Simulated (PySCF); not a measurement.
Someone meant to run PySCF with CCSD/6-31G on HB, charge -1, doublet, at the geometry of the source list (a state made from the parent by changing its charge; the spin is typed, not shown lowest) (in this run its highest filled SCF level lies above zero, so its values depend strongly on the basis, on diffuse functions most of all).

PySCF was given this input:
```python
from pyscf import gto, scf, cc

mol = gto.M(
    atom='''
B     0.32270000    0.09790000   -0.47190000
H    -0.32270000   -0.09790000    0.47190000
''',
    basis='6-31g',
    charge=-1,
    spin=1,
    verbose=4,
)

mf = scf.UHF(mol)
mf.max_cycle = 2
mf.kernel()

mycc = cc.CCSD(mf)
mycc.kernel()
print('E(CCSD) = %.10f' % mycc.e_tot)
mf.analyze()
```

It wrote (shortened):

```
MO #8   energy= 0.944038847436429  | 1.00380896556338   occ= 0 | 0
MO #9   energy= 0.981924913340392  | 1.00853995994569   occ= 0 | 0
MO #10  energy= 0.997251003831426  | 1.04597069752185   occ= 0 | 0
MO #11  energy= 1.58933962217756   | 1.59888250540049   occ= 0 | 0

To work with the spin densities directly, `use mulliken_meta_spin()` only printing them here.

 ** Mulliken spin pop alpha/beta on meta-lowdin orthogonal AOs **
 ** Mulliken Spin Density (per AO)  **
spin_pop of  0 B 1s       -0.00000
spin_pop of  0 B 2s        0.02040
spin_pop of  0 B 3s        0.00096
spin_pop of  0 B 2px       0.01473
spin_pop of  0 B 2py       0.87198
spin_pop of  0 B 2pz       0.07577
spin_pop of  0 B 3px      -0.00023
spin_pop of  0 B 3py       0.02981
spin_pop of  0 B 3pz       0.00102
spin_pop of  1 H 1s       -0.01496
spin_pop of  1 H 2s        0.00053
 ** Mulliken Spin Density (per atom)  **
spin density of  0 B =      1.01443
spin density of  1 H =     -0.01443
 ** Mulliken pop alpha/beta on meta-lowdin orthogonal AOs **
 ** Mulliken pop       alpha | beta **
pop of  0 B 1s        0.99998 | 0.99999
pop of  0 B 2s        0.85810 | 0.83771
pop of  0 B 3s        0.01285 | 0.01189
pop of  0 B 2px       0.19267 | 0.17794
pop of  0 B 2py       0.88836 | 0.01638
pop of  0 B 2pz       0.45629 | 0.38052
pop of  0 B 3px       0.00159 | 0.00182
pop of  0 B 3py       0.02998 | 0.00017
pop of  0 B 3pz       0.00491 | 0.00389
pop of  1 H 1s        0.55305 | 0.56802
pop of  1 H 2s        0.00221 | 0.00169
In total             4.00000 | 3.00000
 ** Mulliken atomic charges   ( Nelec_alpha | Nelec_beta ) **
charge of  0B =     -0.87503  (     3.44473      2.43030 )
charge of  1H =     -0.12497  (     0.55527      0.56970 )

WARN: System has nonzero charge -1; the dipole moment is origin-dependent.
Location of origin: [0. 0. 0.]

Dipole moment(X, Y, Z, Debye): -2.15581, -0.65403,  3.15255
```

Q: Diagnose this run.

A: The correlated step ran on an unconverged SCF. The run doesn't converge: `SCF not converged.`. Mend: converge the SCF first.
```diff
 mf = scf.UHF(mol)
-mf.max_cycle = 2
 mf.kernel()
```
The mended run converges to -25.10050 Eh.
